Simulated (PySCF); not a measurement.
# Cost of excited-state runs on SMILES FC(C=O)(F)CCl, C3H3ClF2O

Mapped SMILES: `[O:1]=[CH:2][C:3]([F:4])([F:5])[CH2:6][Cl:7]`. Hydrogens are named by the atom that carries them.

PySCF with density fitting, on 1 thread of an Intel Xeon, shared host. Command: `OMP_NUM_THREADS=1 python excited_run.py task.json out`

How long does each of these runs take, and how much memory?
- vibronic structure, B3LYP/6-31G*; Tamm-Dancoff; grid level 1
- excited-state relaxation, B3LYP/6-31G*; state S1; TDA; grid level 1
- excited-state relaxation, B3LYP/6-31G*; state T1; UKS; grid level 1


| run | level | basis functions | wall time | peak memory (GiB) |
| --- | --- | --- | --- | --- |
| vibronic structure | B3LYP/6-31G* | 108 | 18 s | 0.59 |
| excited-state relaxation | B3LYP/6-31G* | 108 | 2.9 min | 0.57 |
| excited-state relaxation | B3LYP/6-31G* | 108 | 2.3 min | 0.52 |

Times from a shared host are rough.
